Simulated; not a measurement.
Cm2+, configuration [Xe] 4f14 5d10 5f7 6s1 6p6 7s2 (not the ground configuration).

Method: Dirac Kohn-Sham, PBE, spin-unpolarised, spherical densities, finite nucleus; open shells are shared between the two j in proportion to 2j + 1; Fermi nuclear charge, rms radius 5.8153 fm; computed with a radial shooting solver on a logarithmic mesh with Libxc functionals.

Energy parts (eV):
| part | energy |
|---|---|
| total | -852712.17 |
| kinetic | 1068201.68 |
| electron-nucleus | -2220678.64 |
| Hartree | 313841.81 |
| exchange-correlation | -14077.03 |

Orbitals (lengths in bohr, moments of r in powers of bohr; r(max) is where P^2 peaks):
orbital  occ.  eigenvalue (eV)    r(max)       <r^4>   <1/r>  small-component weight
1s1/2       2        -128384.0  0.007512   1.560e-07   132.4                1.41e-01
2s1/2       2        -24394.29   0.04546  0.00002069   33.81                3.34e-02
2p1/2       2        -23588.72   0.03201  0.00001164   33.83                3.37e-02
2p3/2       4        -18849.64   0.04148  0.00002368   23.94                2.79e-02
3s1/2       2        -6260.678    0.1286   0.0007343   12.25                1.16e-02
3p1/2       2        -5886.471    0.1186   0.0006163   12.17                1.15e-02
3p3/2       4        -4782.357    0.1373    0.001033   9.547                9.85e-03
3d3/2       4        -4187.169    0.1052   0.0006460   9.451                9.74e-03
3d5/2       6        -3968.676    0.1102   0.0007468   8.946                9.33e-03
4s1/2       2        -1653.062    0.2856     0.01458   5.255                4.26e-03
4p1/2       2        -1480.781    0.2810     0.01465   5.149                4.17e-03
4p3/2       4        -1186.758    0.3167     0.02326   4.251                3.52e-03
4d3/2       4        -912.2328    0.3038     0.02379   4.075                3.30e-03
4d5/2       6        -858.9452    0.3138     0.02695   3.898                3.15e-03
4f5/2       6        -497.4903    0.2643     0.02667   3.647                2.81e-03
4f7/2       8        -483.1031    0.2686     0.02831   3.581                2.75e-03
5s1/2       2        -392.9642    0.5866      0.2488   2.363                1.43e-03
5p1/2       2        -323.6478    0.6007      0.2921   2.253                1.33e-03
5p3/2       4        -250.4550    0.6731      0.4679   1.915                1.10e-03
5d3/2       4        -148.4157    0.7190      0.7481   1.696                8.94e-04
5d5/2       6        -137.4615    0.7421      0.8588   1.628                8.43e-04
5f5/2       3         -28.1693    0.9053       5.122   1.137                4.41e-04
5f7/2       4         -26.6914    0.9226       5.729   1.109                4.22e-04
6s1/2       1         -76.0904     1.230       5.593   1.007                3.61e-04
6p1/2       2         -55.0956     1.330       8.599  0.9021                2.95e-04
6p3/2       4         -42.4362     1.519       15.23  0.7629                2.23e-04
7s1/2       2         -18.3012     2.870       171.2  0.4037                6.83e-05

The highest occupied level is 7s1/2 at -18.301 eV. Summed over all electrons, <r^2> = 69.12 bohr^2, which gives a Langevin (diamagnetic) susceptibility term of -54.7 x 10^-6 cm^3/mol. The density falls to 0.001 e/bohr^3 at r = 4.54 bohr.

The run behind this took 0.22 s (wall time) on one thread (processor not recorded).
